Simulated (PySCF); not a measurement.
# Inner-shell spinors of the heavy atoms in `InChI=1S/FH.In.2H/h1H;;;/q;+1;;/p-1`

Bonds (- single, = double, # triple, : aromatic): F1-In2 1.970 Å. In2 carries H3, H4.

Level of theory for the core levels: PBE0/pcJ-1 (dyall-v2z on In), gas phase, finite nuclei, structure from PBE0-D3(BJ)/def2-SVP (PySCF 2.14 with density-fitted X2C routines).

Spinor energies are not binding energies: they lack relaxation and carry the functional's self-interaction error, while the splittings of deep shells compare well with spectra.

**Question.** List the spinor energies −ε of In2 between 25 eV and 9 keV with their spin–orbit splittings (2c X2C, spin–orbit coupling included (SNSO)).

**Answer.** 
| shell | −ε (eV) | splitting (eV) |
| --- | --- | --- |
| 2s | 4185.7 |  |
| 2p1/2 | 3900.3 | 210.49 |
| 2p3/2 | 3689.8 |  |
| 3s | 805.0 |  |
| 3p1/2 | 689.6 | 38.46 |
| 3p3/2 | 651.1 |  |
| 3d3/2 | 447.7 | 7.75 |
| 3d5/2 | 439.9 |  |
| 4s | 126.78 |  |
| 4p1/2 | 88.59 | 6.75 |
| 4p3/2 | 81.84 |  |

**Question.** What binding energies does ΔSCF with one localised hole give?

**Answer.** 
```csv
atom,line,binding energy (eV),−ε less binding energy (eV),partner line (eV)
In2,3d5/2,450.62,-10.70,3d3/2 458.38
```

−ε falls short of the binding energy where the functional's self-interaction lifts the orbital by more than relaxation lowers the ion. The partner line adds the orbital splitting. Absolute values are off by a few eV, shifts between compounds are better.

Run time: the PySCF run behind this (4 atoms in its input) needed 25 s of wall time on one thread of Intel Xeon Platinum 8488C, with a peak memory of 0.73 GiB. The host was shared, so the time is rough.
